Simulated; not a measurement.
Consider the cleavage of the Si–Si bond: `CO[SiH2][SiH3]` + `O[CH2][AlH][Cl]` → `[SiH3]O[CH2][AlH][Cl]` + `CO[SiH3]`.

Gas-phase electronic energies from the program, PBE0-D4/def2-TZVP geometries. CBS: MP2 limit from def2 TZ/QZ plus the TZ coupled-cluster correction, frozen cores. Functionals use def2-TZVPP. B3LYP here is the variant with VWN-RPA as its local correlation; programs differ in this. One conformer a species, not always the lowest.

```
             level  ΔE (kJ/mol)
            PBE-D4        -77.9
          B3LYP-D4        -95.9
               PBE        -75.4
            r2SCAN        -96.2
              PBE0        -82.1
CCSD(T)/def2-TZVPP       -101.5
    MP2/def2-QZVPP       -110.3
      HF/CBS(def2)       -111.1
```

Problem. What does CCSD(T)/CBS give? (An estimate is asked.)

Solution. Computed: -100.4 kJ/mol. The listed levels differ from it by 22.5, 4.5, 25.0, 4.2, 18.3, -1.1, -9.9, -10.7 kJ/mol.

Largest T1 diagnostic among the species: 0.012.

From PBE to PBE0 (25 % exact exchange), in def2-TZVPP and without D4, ΔE moves by −6.8 kJ/mol. The D4 term adds −4.1 kJ/mol with B3LYP and −2.2 kJ/mol with PBE0; it sums over pairs of atoms, weighted by their polarisabilities, and B3LYP, whose exchange is more repulsive, gets the larger term.

CCSD(T)/CBS has its own doubt, a few kJ/mol and more with outer-core shells, so smaller differences from it don't rank the levels.

Wall times of runs on species here (8 to 12 atoms): PBE-D4/def2-TZVPP single point (4 runs), 2.4 to 3 s each; B3LYP-D4/def2-TZVPP single point (4 runs), 3.4 to 6 s each; PBE0-D4/def2-TZVP relaxation (4 runs), 15 to 46 s each; PBE0-D4/def2-TZVP vibrational analysis (3 runs), 80 s to 2.9 min each. They ran on 2 to 4 threads of Arm Neoverse V2 or Intel Xeon at 2.6 GHz (where recorded). Some hosts were shared, and the program was a development build.
